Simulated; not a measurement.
M(SMe)3 with several metals: gap (eV) at several levels, gas phase, relaxed structures. Core potentials for Ce, Er, Gd, Ho, Nd, Pr, Tb in the def2 sets, no spin–orbit coupling. HOMO and LUMO are taken over both spins. With an open 4f shell the SCF may have ended above the lowest state. A dash marks a value that wasn't run or was left out as unsound. The structures are stationary points that may keep the symmetry of their start.

```csv
species,state,geometry,PBE-D4/def2-SVP,PBE-D4/def2-TZVP,PBE0-D4/def2-SVP,PBE0-D4/def2-TZVP
Ce(SMe)3 (C3H9CeS3),doublet,PBE-D4/def2-SVP,0.53,0.53,4.48,4.56
Pr(SMe)3 (C3H9PrS3),triplet,r2SCAN-D4/def2-SVP,0.58,0.59,–,4.24
Nd(SMe)3 (C3H9NdS3),quartet,PBE-D4/def2-SVP,1.03,1.09,3.81,4.08
Gd(SMe)3 (C3H9GdS3),octet,PBE-D4/def2-SVP,1.60,1.61,4.24,4.31
Tb(SMe)3 (C3H9S3Tb),septet,r2SCAN-D4/def2-SVP,0.78,0.78,4.34,4.39
Ho(SMe)3 (C3H9HoS3),quintet,PBE-D4/def2-SVP,0.74,0.75,4.42,–
Er(SMe)3 (C3H9ErS3),quartet,PBE-D4/def2-SVP,0.59,0.60,4.10,4.17
```

Task: Estimate the column for r2SCAN-D4/def2-TZVP.

Result: Ce(SMe)3 (C3H9CeS3) 1.16; Nd(SMe)3 (C3H9NdS3) 1.72; Gd(SMe)3 (C3H9GdS3) 2.97; Tb(SMe)3 (C3H9S3Tb) 1.72; Er(SMe)3 (C3H9ErS3) 1.71.

Over the 5 species that have every level, the mean is 0.91 at PBE-D4/def2-SVP, 0.92 at PBE-D4/def2-TZVP, 1.86 at r2SCAN-D4/def2-TZVP, 4.19 at PBE0-D4/def2-SVP, 4.30 at PBE0-D4/def2-TZVP. Orbital gaps grow with the share of exact exchange and aren't one observable across functionals.

Time and hardware: 40 timed runs behind this (inputs of 16 atoms) took 9 s to 58 min of wall time each (median 90 s), on 4 threads of various AMD EPYC, Arm Neoverse and Intel Xeon processors. Of these: PBE-D4/def2-SVP single point (7 runs), 9 to 91 s each; r2SCAN-D4/def2-SVP relaxation (2 runs), 18 to 58 min each. Each time covers all that its run computed. The hosts were shared, and the program was a development build.
